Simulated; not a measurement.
Effect of the nuclear size on neutral moscovium, [Rn] 5f14 6d10 7s2 7p3. Calculated with a radial shooting solver on a logarithmic mesh with Libxc functionals: Dirac Kohn-Sham, relativistic LDA (MacDonald-Vosko exchange, VWN5 correlation), spin-unpolarised, spherical densities, finite nucleus; open shells are shared between the two j in proportion to 2j + 1; Fermi nuclear charge, rms radius 6.1 fm. The rms radius is varied about that value; shifts are against it.

rms radius (fm)  total energy shift (eV)  density at nucleus (e/bohr^3)  1s1/2 shift (meV)  2s1/2 shift (meV)  6s1/2 shift (meV)  6p1/2 shift (meV)  7s1/2 shift (meV)  7p1/2 shift (meV)  7p3/2 shift (meV)
5.4444                              -732                       5.04e+07            -254000             -56200               -305              -47.5              -43.3              -3.08               2.09
5.5665                              -597                       4.93e+07            -207000             -45800               -249              -38.8              -35.3              -2.51               1.70
6.1036                                 0                      4.498e+07              0.000              0.000              0.000              0.000              0.000              0.000              0.000
6.3661                               292                      4.313e+07             101000              22400                121               19.0               17.2               1.24             -0.834
7.483                               1530                      3.671e+07             534000             117000                637                101               90.3               6.55              -4.40

Slopes of the eigenvalues against <r^2> in GHz/fm^2, as finite differences over the two radii next to the reference (eigenvalue slopes, not the field-shift constants of lines): 1s1/2 7820000, 2s1/2 1730000, 6s1/2 9380, 6p1/2 1470, 7s1/2 1330, 7p1/2 95.0, 7p3/2 -64.2.

Cost: 5 timed runs behind this took 0.31 s of wall time each, on one thread (processor not recorded).
